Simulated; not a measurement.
An input meant for CH₃₀Ge₁₉, a nanocrystal cut from the lattice of germanium (1 of the caps CH3) (charge 0, singlet; scaled by 1.25).

```yaml
crystal:
  periodic: [false, false, false]
  atoms:
    - {symbol: Ge, position_ang: [-2.601491, -0.473770, -1.874148]}
    - {symbol: Ge, position_ang: [-3.046074, 1.860816, 0.463804]}
    - {symbol: Ge, position_ang: [-0.541467, -2.611202, -1.859811]}
    - {symbol: Ge, position_ang: [-0.535029, -0.534972, 0.458456]}
    - {symbol: Ge, position_ang: [1.606346, -2.601423, 0.553016]}
    - {symbol: Ge, position_ang: [1.651680, -0.456491, -1.926970]}
    - {symbol: Ge, position_ang: [1.594165, -0.464056, 2.611252]}
    - {symbol: Ge, position_ang: [-0.532485, 1.926805, -1.927157]}
    - {symbol: Ge, position_ang: [1.651537, 1.926906, 0.456389]}
    - {symbol: Ge, position_ang: [-0.473961, 1.606194, 3.035202]}
    - {symbol: Ge, position_ang: [-1.725077, -1.740532, -3.008717]}
    - {symbol: Ge, position_ang: [-1.511889, 0.596297, -0.702167]}
    - {symbol: Ge, position_ang: [-2.030565, 3.009066, 2.013044]}
    - {symbol: Ge, position_ang: [0.747754, 0.747643, -3.153368]}
    - {symbol: Ge, position_ang: [0.702187, -1.511866, -0.596176]}
    - {symbol: Ge, position_ang: [0.695418, 0.601788, 1.511864]}
    - {symbol: Ge, position_ang: [2.578881, -1.725437, 2.031270]}
    - {symbol: Ge, position_ang: [2.702737, 0.640513, -0.640608]}
    - {symbol: Ge, position_ang: [0.640946, 3.153127, -0.747899]}
    - {symbol: C, position_ang: [-1.313620, -1.532668, 1.313239]}
    - {symbol: H, position_ang: [-3.255678, 0.205569, -2.689869]}
    - {symbol: H, position_ang: [-3.317935, -1.015201, -1.020327]}
    - {symbol: H, position_ang: [-3.874820, 1.003032, 1.008434]}
    - {symbol: H, position_ang: [-3.270662, 2.667759, -0.219882]}
    - {symbol: H, position_ang: [-1.009184, -3.874095, -1.001378]}
    - {symbol: H, position_ang: [0.187823, -3.817183, -2.285230]}
    - {symbol: H, position_ang: [-1.796296, -0.985995, 2.091016]}
    - {symbol: H, position_ang: [-2.091308, -1.796162, 0.844281]}
    - {symbol: H, position_ang: [-0.844936, -1.792877, 1.795712]}
    - {symbol: H, position_ang: [1.020117, -3.317771, 1.184627]}
    - {symbol: H, position_ang: [2.305363, -3.798318, -0.205407]}
    - {symbol: H, position_ang: [2.319623, -1.317720, -2.319627]}
    - {symbol: H, position_ang: [1.001304, -1.008867, 3.320809]}
    - {symbol: H, position_ang: [2.666128, 0.188042, 3.817090]}
    - {symbol: H, position_ang: [-1.129318, 2.705979, -2.319956]}
    - {symbol: H, position_ang: [2.319428, 2.706218, 1.317608]}
    - {symbol: H, position_ang: [-1.184810, 0.874132, 3.870639]}
    - {symbol: H, position_ang: [0.175883, 2.689386, 3.798799]}
    - {symbol: H, position_ang: [-2.912340, -2.931991, -2.967229]}
    - {symbol: H, position_ang: [-1.434928, -1.251927, -4.083842]}
    - {symbol: H, position_ang: [-2.932179, 2.967207, 2.496590]}
    - {symbol: H, position_ang: [-1.251714, 3.500866, 1.435891]}
    - {symbol: H, position_ang: [0.044240, 0.044820, -4.064140]}
    - {symbol: H, position_ang: [1.352364, 1.351099, -3.825628]}
    - {symbol: H, position_ang: [4.084246, -1.436083, 1.461310]}
    - {symbol: H, position_ang: [2.966537, -2.912828, 2.932937]}
    - {symbol: H, position_ang: [4.063419, 0.043527, -0.037780]}
    - {symbol: H, position_ang: [3.826111, 1.351649, -1.350670]}
    - {symbol: H, position_ang: [0.045119, 3.483550, -0.038134]}
    - {symbol: H, position_ang: [1.576451, 3.825172, -1.352602]}
basis:
  gaussian: {orbitals: def2-SVPD, fitting: {mean_field: def2-universal-jkfit}, final_grid: {core_spheres: 20, valence_spheres: 16, degree: 47}}
hamiltonian: {xc: {name: PBE0}, dispersion: d4}
scf: {omitted_lower_state_checks: [starts]}
```

```sh
$ dft run in.yaml --threads 11 --pin off --events-out ev --progress --plain --max-ram 174080MiB --backend cuda --devices 0, --max-vram 75GiB
```

Output, abridged:

```
Functional definition: PBE0
5669 factors; integrals over basis functions are off by at most 3.4e-1 eV
mean field evaluation 1: about -1074986.6690 eV, gradient 8.9e1 eV
mean field evaluation 2: about -1074980.7047 eV, gradient 9.5e1 eV
mean field evaluation 4: about -1074999.1978 eV, gradient 9.6e0 eV
mean field evaluation 8: about -1074999.3842 eV, gradient 1.5e0 eV
mean field evaluation 16: about -1074999.3895 eV, gradient 1.3e-3 eV
mean field -1074999.38951347 eV, -39505.4989038630 hartree, gradient 5.6e-5 eV, S^2 0.000000; 0 other end points of the search recorded, 0 dependent functions left out
reference -1074999.38963072 eV, -39505.4989081720 hartree; 322, 322 occupied and 660, 660 virtual orbitals, 5669 factors
Total energy: -1075003.72334307 eV, -39505.6581691632 hartree
Checks for a lower state left out: starts
```

In this input the geometry is squeezed to about two thirds of its size. Self-consistency was reached. The result belongs to that input, not to the species as meant.

The calculation behind this (50 atoms in its input) needed 19 s of wall time on one NVIDIA H100 GPU, with 11 threads of AMD EPYC 7R13. The host was shared with other jobs. The program was a development build.
